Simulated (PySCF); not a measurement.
Two-component Hartree-Fock for Cf(71+) (californium, charge +71)

Start: [Ar] 3d9; 3d3/2 filled at m_j = -1/2, +1/2, +3/2; 3d5/2 filled at m_j = -5/2, -3/2, -1/2, +1/2, +3/2, +5/2. Calculated with PySCF 2.14 in an uncontracted even-tempered set (15 s from 26 bohr⁻², ratio 2.8; 13 p from 34 bohr⁻², ratio 2.8; 8 d from 34 bohr⁻², ratio 2.8; 3 f from 120 bohr⁻², ratio 3): generalised Hartree-Fock with the X2C-1e Hamiltonian and a Gaussian nucleus; one run each with spin-orbit coupling (SO) screened by Boettger's factors, then bare. This is a chosen level, not necessarily the ground level.

```
spinor shell  electrons  ε, screened SO (eV)  ε, bare SO (eV)  weight of nominal j (bare SO)  rms radius, bare SO (bohr)
       1s1/2          2            -140811.2        -140806.0                          1.000                      0.0138
       2s1/2          2             -31121.3         -31120.0                          1.000                      0.0559
       2p1/2          2             -30249.4         -30365.7                          1.000                      0.0463
       3s1/2          2             -11428.0         -11427.7                          1.000                       0.140
       3p1/2          2             -11041.5         -11069.7                          1.000                       0.132
       3p3/2          4              -9722.3          -9715.8                          1.000                       0.152
       3d3/2          3              -9184.8          -9204.2                          1.000                       0.129
       3d5/2          6              -8922.7          -8911.5                          1.000                       0.135
```

(1) Where does 2p3/2 lie, and what is the 2p spin-orbit splitting (bare SO)?

```tsv
quantity	screened SO	bare SO
E (hartree)	-28060.78851	-28066.68372
M_J	3/2	3/2
⟨J²⟩	3.750	3.750
⟨L²⟩	6.229	6.242
⟨S²⟩	0.979	0.991
```

Each row is a mean over spinors that exchange with the open shell spreads, by up to 37.554 eV (3p1/2).

Breit and QED terms are absent; they matter most for the inner s and p1/2 levels.

Densities and radii are taken from the X2C orbitals without a picture-change correction, which distorts them close to the nucleus.

## Answers

(1) At -24934.0 eV, 5431.6 eV above 2p1/2.
